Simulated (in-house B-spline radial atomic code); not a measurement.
A calculation on Rf III (Rf2+): its settings, and results tabulated from the run. Computed with a radial B-spline atomic code at the basis-set limit: Dirac-Kohn-Sham PBE, spherical fractional occupations, Fermi nucleus of rms radius 5.95324 fm.

Command:
```bash
python run_scf.py task.json out
```
Settings (nuclear radius in fm, mass in u):
```
Z                104
configuration    [Rn] 5f14 7s2
hamiltonian      dirac
method           pbe,pbe
spin_polarised   False
nucleus          fermi
rms_radius       5.95324
atomic_mass      267.12179
speed_of_light   137.035999084
```

Output (hartree, bohr):
```
 radial grid: 80 intervals, B-splines of order 8, outer radius 60 bohr

 iter        energy (Eh)    residual
    1      -38708.131135    2.63e+00
    2      -38711.015452    3.33e-01
    3      -38712.145214    8.85e-02
    4      -38712.258286    4.21e-02
    5      -38712.245060    2.69e-02
    6      -38712.261137    1.69e-02
    7      -38712.269992    1.95e-03
    8      -38712.270104    4.68e-05
    9      -38712.270104    3.20e-06
   10      -38712.270104    2.09e-07

 total energy                    -38712.27010
 kinetic                           51354.5373
 electron-nucleus                -103542.9841
 Hartree                           14081.3262
 exchange-correlation               -605.1494

 first-order corrections (not in the total)
   Gaunt                            66.4778
   retardation                      -6.8751
   frequency dependence             -1.7981
   self-energy                      59.3845
   Uehling                         -18.2901
   Wichmann-Kroll                    1.0983
   recoil                            0.0416

 orbital      occ     eigenvalue          <r>       <r^2>       <1/r>     <1/r^2>       r_max    small
 1s1/2      2.000     -5774.7746    0.0112474 0.000181423      155.79     74250.8    0.006358  1.71e-01
 2s1/2      2.000     -1133.4792    0.0462533  0.00261268     40.6825     13407.9     0.03978  4.13e-02
 2p1/2      2.000     -1100.0613    0.0366197  0.00173569     40.8698     4581.17     0.02712  4.17e-02
 2p3/2      4.000      -835.7754    0.0486324  0.00288759     26.3112     956.349     0.03777  3.32e-02
 3s1/2      2.000      -297.3972     0.121403   0.0170505     14.5277     3245.78      0.1133  1.44e-02
 3p1/2      2.000      -281.5382     0.112998   0.0150622     14.4846     1166.68      0.1039  1.44e-02
 3p3/2      4.000      -218.7320     0.134429   0.0210536     10.6098      247.54      0.1247  1.19e-02
 3d3/2      4.000      -193.8536     0.115055   0.0155459     10.5135     140.317     0.09487  1.18e-02
 3d5/2      6.000      -182.1865     0.121113   0.0170985      9.8479     119.359      0.1002  1.12e-02
 4s1/2      2.000       -81.5127     0.261249   0.0772624     6.22247     926.664       0.251  5.48e-03
 4p1/2      2.000       -73.9850     0.257515   0.0757136     6.12525      331.37      0.2457  5.40e-03
 4p3/2      4.000       -56.6387     0.297675    0.100697     4.80253     71.7323      0.2845  4.42e-03
 4d3/2      4.000       -44.8214     0.290343   0.0971015      4.6321     39.4184      0.2708  4.20e-03
 4d5/2      6.000       -41.8199     0.301567     0.10452     4.39645     33.6365      0.2813  3.98e-03
 5s1/2      2.000       -19.8060     0.526069     0.30975     2.84429     264.529      0.5065  1.96e-03
 5p1/2      2.000       -16.6057     0.539127    0.326791     2.73533     91.3196      0.5146  1.86e-03
 5p3/2      4.000       -11.9600     0.622375    0.435051     2.22232     19.8985      0.5906  1.47e-03
 4f5/2      6.000       -26.2525     0.282616   0.0925713     4.16806     20.8938      0.2329  3.63e-03
 4f7/2      8.000       -25.3997     0.287925   0.0959279     4.07977     19.9148      0.2374  3.54e-03
 5d3/2      4.000        -7.2873     0.673237    0.514749      2.0055     9.89634      0.6198  1.24e-03
 5d5/2      6.000        -6.6090     0.700854    0.557832     1.90829      8.4009      0.6429  1.16e-03
 6s1/2      2.000        -3.5033      1.14225     1.45721      1.1929     55.2093       1.049  4.93e-04
 6p1/2      2.000        -2.5028      1.25417     1.76697     1.07208     16.5537       1.125  4.05e-04
 6p3/2      4.000        -1.7389      1.51492     2.58087    0.853291     3.30469       1.338  2.75e-04
 5f5/2      6.000        -1.3797     0.924403     1.02441     1.43043     3.51956      0.7353  6.94e-04
 5f7/2      8.000        -1.2696     0.952875     1.09212     1.38754     3.28804       0.751  6.59e-04
 7s1/2      2.000        -0.7451       2.8359     8.95901    0.446335     7.63341       2.549  7.94e-05
```

Cost of the run: 3.3 s on 1 thread of Arm Neoverse V1, on a shared host.

For the Dirac Hamiltonian the kinetic term is c α·p + (β - 1)c².
